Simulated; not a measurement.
Correlation energies of `FC1(Br)CC1` by basis set

Z-matrix (Å, degrees):
```
C
Br 1 1.912
C 1 1.476 2 120.4
F 1 1.350 2 111.0 3 -143.3
C 1 1.476 2 120.4 3 73.4
H 3 1.083 1 116.0 2 -141.6
H 3 1.081 1 118.5 2 2.9
H 5 1.081 1 118.5 2 -2.9
H 5 1.083 1 116.0 2 141.6
```

Total charge 0; spin multiplicity 1. Correlated methods include outer-core shells of Br, which these sets cover unevenly. Scalar relativity is left out up to krypton. The geometry is a stationary point of PBE0-D4/def2-TZVP. Frozen core, restricted reference, the Gaussian-basis code of the program.

```
     basis      HF (Eh)  MP2 corr.  CCSD corr.       (T)  CCSD(T) total
  def2-SVP            ?          ?    -0.85361  -0.02363              ?
def2-TZVPP  -2787.82621          ?    -1.04509         ?              ?
def2-QZVPP  -2787.88498   -1.39430           –         –              –
```

(1) Fill in the withheld values. (Estimate.)

Answers

(1) The program gave: def2-SVP HF (Eh): -2787.25576; def2-SVP MP2 corr.: -0.82353; def2-SVP CCSD(T) total: -2788.13300; def2-TZVPP MP2 corr.: -1.02119; def2-TZVPP (T): -0.04052; def2-TZVPP CCSD(T) total: -2788.91182.

Wall times of runs on this molecule (9 atoms): PBE0-D4/def2-SVP single point, 0.5 s; CCSD(T)/def2-SVP single point, 2.5 s; PBE0-D4/def2-TZVP relaxation, 8.5 s; PBE0-D4/def2-TZVP vibrational analysis, 48 s. They ran on 4 threads of AMD EPYC 9R45. The hosts were shared with other jobs. The program was a development build.
